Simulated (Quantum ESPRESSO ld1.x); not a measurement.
The numbers below are computed, except where a source is named.
Problem. The mean radii <r> (bohr) of the occupied orbitals of an atom or ion are listed with their occupations. Level of theory: non-relativistic Kohn-Sham, LDA (Slater exchange, Perdew-Zunger correlation), spin-polarised, spherical densities, point nucleus (ld1.x of Quantum ESPRESSO 7.5).

orbital  occ.      <r>
1s up       1  0.01592
1s down     1  0.01592
2s up       1  0.06655
2s down     1  0.06655
2p up       3  0.05608
2p down     3  0.05608
3s up       1   0.1653
3s down     1   0.1653
3p up       3   0.1566
3p down     3   0.1566
3d up       5   0.1355
3d down     5   0.1355
4s up       1   0.3509
4s down     1   0.3509
4p up       3   0.3497
4p down     3   0.3496
4d up       5   0.3446
4d down     5   0.3445
4f up       7   0.3288
4f down     7   0.3286
5s up       1   0.7185
5s down     1   0.7168
5p up       3   0.7472
5p down     3   0.7454
5d up       5   0.8258
5d down     5   0.8240
6s up       1    1.619
6s down     1    1.646
6p up       3    1.831
6p down     3    1.871
5f up       7    1.191
7s up       1    4.221

Name the element and its charge. Open shells, if any, are filled with parallel spins first.

Solution. Z = 95, americium, charge +1: Am+ in [Rn] 5f7 7s1. The 1s radius gives Z: for a bare nucleus <r> = 1.5/Z, 0.01579 bohr for Z = 95, and screening makes it slightly larger (0.01592 here). The occupations add up to 94, and the charge is Z minus that.

Time and hardware: the calculation behind this took 1.2 s of wall time on one thread of Intel Xeon at 2.6 GHz. The host was shared with other jobs, which can slow a run.
